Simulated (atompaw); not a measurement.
uranium (U): one change to a PAW (atompaw) potential, before and after

* Element: uranium (U)
* Generator: atompaw 4.2.0.5
* Type: PAW
* Functional: PBE
* Relativity: scalar-relativistic
* Frozen core: [Xe] 4f14
* Valence charge: 24
* Reference configuration: 5d10 5f3 6s2 6p6 6d1 7s2 7p0
* Partial waves: 6s (bound): rc 2.30 bohr; 7s (bound): rc 2.20 bohr; 6p (bound): rc 2.10 bohr; 7p (bound, empty): rc 3.00 bohr; 5d (bound): rc 1.60 bohr; 6d (bound): rc 3.00 bohr; 5f (bound): rc 1.70 bohr; 5f channel at 0.5 Ry: rc 3.00 bohr
* Local potential: troulliermartins scheme with l = 4 at 0 Ry, radius 3.00 bohr
* Core correction: smooth core density matched at 1.75 bohr
* Augmentation charge: sinc compensation charge, radius 2.95 bohr; PAW radius 3.00 bohr; waves and projectors: custom polynom vanderbiltortho

Change: wave 5f (bound): rc 1.70 bohr becomes 5f (bound): rc 1.56 bohr.

Cutoffs: the cutoffs (Ry, on a coarse ladder) from which the occupation-weighted sum of valence levels, in a spherical-Bessel basis at the reference potential, stays within 10 and 1 mRy of its value at 400 Ry; they do not see the model core or the augmentation charge, which bear on the density cutoff.

Task: What does the change do?

Result: The potential gets harder (70 Ry and 110 Ry → 80 Ry and 120 Ry); neither file shows a bound ghost.

| quantity | base | changed |
| --- | --- | --- |
| cutoff, loose | 70 Ry | 80 Ry |
| cutoff, tight | 110 Ry | 120 Ry |
| loose cutoff by channel (10 mRy a level) | s 8 Ry, p 10 Ry, d 40 Ry, f 40 Ry | s 8 Ry, p 10 Ry, d 40 Ry, f 45 Ry |
| bound ghosts | none | none |
| s: phases at 3.01 bohr within 0.05 rad from the reference energy up to (Ry; the scan ends near 5) | 3.8 | 3.8 |
| p: phases at 3.01 bohr within 0.05 rad from the reference energy up to (Ry; the scan ends near 5) | 1.2 | 1.2 |
| d: phases at 3.01 bohr within 0.05 rad from the reference energy up to (Ry; the scan ends near 5) | 2.7 | 2.7 |
| f: phases at 3.01 bohr within 0.05 rad from the reference energy up to (Ry; the scan ends near 5) | 1.4 | 1.3 |
| lowest overlap eigenvalue by channel | s 0.27, p 0.65, d 0.84, f 0.40 | s 0.27, p 0.65, d 0.84, f 0.36 |

 The cutoffs see the waves, projectors and local potential, not the compensation charge or the core.

Time and hardware: of two timed runs behind this, the shorter took 18 s of wall time and the longer 21 s, on one thread (processor not recorded).
